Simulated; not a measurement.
Values are calculated unless marked as measured or tabulated.
Effect of the nuclear size on neutral astatine, [Hg] 6p5. Level of theory: Dirac Kohn-Sham, BLYP, spin-unpolarised, spherical densities, finite nucleus; open shells fill j = l - 1/2 first; Fermi nuclear charge, rms radius 5.5391 fm (a radial shooting solver on a logarithmic mesh with Libxc functionals). The rms radius is varied about that value; shifts are against it.

\begin{tabular}{lrrrrrrrr}
rms radius (fm) & total energy shift (eV) & density at nucleus (e/bohr^3) & 1s1/2 shift (meV) & 2s1/2 shift (meV) & 5s1/2 shift (meV) & 6s1/2 shift (meV) & 6p1/2 shift (meV) & 6p3/2 shift (meV) \\ \hline
4.9132 & -37.5 & 3.709e+06 & -14800 & -2320 & -30.7 & -4.30 & 0.166 & 0.328 \\
5.3009 & -14.6 & 3.578e+06 & -5750 & -901 & -11.9 & -1.67 & 0.064 & 0.127 \\
5.5391 & 0 & 3.505e+06 & 0.000 & 0.000 & 0.000 & 0.000 & 0.000 & 0.000 \\
5.9878 & 28.3 & 3.378e+06 & 11200 & 1750 & 23.2 & 3.25 & -0.125 & -0.248 \\
6.37 & 53.4 & 3.281e+06 & 21100 & 3300 & 43.6 & 6.11 & -0.235 & -0.467 \\
\end{tabular}

Slopes of the eigenvalues against <r^2> in GHz/fm^2, as finite differences over the two radii next to the reference (eigenvalue slopes, not the field-shift constants of lines): 1s1/2 529000, 2s1/2 82800, 5s1/2 1090, 6s1/2 153, 6p1/2 -5.90, 6p3/2 -11.7.

Time and hardware: 5 timed runs behind this needed 0.19 to 0.2 s of wall time each (median 0.19 s), on one thread (processor not recorded).
